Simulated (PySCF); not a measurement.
CuF, triplet, at the geometry of the source list (the multiplicity is a formal guess); HF/cc-pVDZ in PySCF.

This input is right and runs as meant.

Here is a job for PySCF.
```python
from pyscf import gto, scf

mol = gto.Mole()
mol.atom = '''
    Cu   -0.45740000   -0.37720000   -0.61790000
    F     0.45740000    0.37720000    0.61790000
'''
mol.basis = 'cc-pvdz'
mol.spin = 2
mol.verbose = 5
mol.build()

mf = scf.UHF(mol)
mf.kernel()
```

It converges to -1738.42849 Eh.

Edit:
```diff
 mol.atom = '''
+Cu   -0.45740000   -0.37720000   -0.61790000
```

What happens when this is run?

The line of atom 1 was pasted twice. The program stops before any SCF cycle: `RuntimeError: Electron number 67 and spin 2 are not consistent`.

Edit:
```diff
 mol.atom = '''
-    Cu   -0.45740000   -0.37720000   -0.61790000
+Cu   -0.45740000   -0.37720000
```

Predict the outcome of the edited job.

The z coordinate of atom 1 was lost. The program stops before any SCF cycle: `ValueError: Zmatrix format error at L1 F     0.45740000    0.37720000    0.61790000`.

Edit:
```diff
 mf = scf.UHF(mol)
-mf.kernel()
+mf.kernel
+print('E =', mf.e_tot)
```

What does the program do after this edit?

mf.kernel was named but not called. No SCF is run; the script ends without an error and prints an energy of 0.

Edit:
```diff
 mol.atom = '''
-    Cu   -0.45740000   -0.37720000   -0.61790000
+Cux   -0.45740000   -0.37720000   -0.61790000
```

Predict the outcome of the edited job.

The element symbol of atom 1 was typed as Cux. The program stops before any SCF cycle: `RuntimeError: Unsupported atom symbol CUX`.
